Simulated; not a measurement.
Species: La IV. Configuration: [Kr] 4d10 5s1.5 5p6 5d0.5 (fractional occupations, a model configuration). All-electron calculation, Dirac Kohn-Sham, PBE, spin-unpolarised, spherical densities, point nucleus; open shells are shared between the two j in proportion to 2j + 1. Program: a radial shooting solver on a logarithmic mesh with Libxc functionals.

Spin-orbit splittings of the eigenvalues, e(l+1/2) - e(l-1/2), with zeta = 2 splitting/(2l+1) and mean radii in bohr:

\begin{tabular}{lrrrrr}
shell & occ. & splitting (eV) & zeta (eV) & <r> j=l-1/2 & <r> j=l+1/2 \\ \hline
2p & 6 & 413.1 & 275.4 & 0.08991 & 0.09601 \\
3p & 6 & 80.53 & 53.68 & 0.2747 & 0.2867 \\
3d & 10 & 17.23 & 6.891 & 0.2577 & 0.2615 \\
4p & 6 & 17.15 & 11.43 & 0.6743 & 0.7011 \\
4d & 10 & 2.982 & 1.193 & 0.7608 & 0.7703 \\
4f & 0 & 0.2952 & 0.08436 & 1.093 & 1.101 \\
5p & 6 & 2.698 & 1.799 & 1.697 & 1.765 \\
5d & 0.5 & 0.3079 & 0.1232 & 2.338 & 2.365 \\
\end{tabular}

Timing: the run behind this took 0.22 s of wall time on one thread (processor not recorded).
